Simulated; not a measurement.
The multiplicity was assumed; other spin states weren't computed. def2 core potentials replace the inner electrons of Nb.

## Nb@Si16+ (charge 1, multiplicity 1)

The numbers are results of PBE0-D3(BJ)/def2-SVPD // PBE-D3(BJ)/def2-SVP, not measurements.

The HOMO is -10.29 eV, the LUMO comes out as -6.54 eV and the HOMO–LUMO gap is 3.75 eV. The total energy comes out as -127502.52 eV.

```xyz
17

Nb     0.0196     0.0159    -0.0061
Si    -2.2922     0.7883     1.4332
Si     1.0078     2.3755    -1.2636
Si     0.9363    -0.9414    -2.3842
Si    -1.5544    -1.3372    -1.9287
Si    -1.1656     2.4627    -0.1410
Si     2.5571     0.4767    -1.2202
Si    -2.6453     0.6415    -0.9870
Si    -1.9786    -1.6022     0.5798
Si     0.2733    -2.3429     1.5381
Si    -0.6522     1.0129    -2.4427
Si     2.1878    -1.6215    -0.0113
Si     0.1381    -2.7571    -0.8727
Si    -0.0167     1.8340     2.0123
Si     2.1251     1.7518     0.8244
Si     1.7262    -0.3066     2.0892
Si    -0.6662    -0.4505     2.7804
```
Charge +1, spin multiplicity 1.
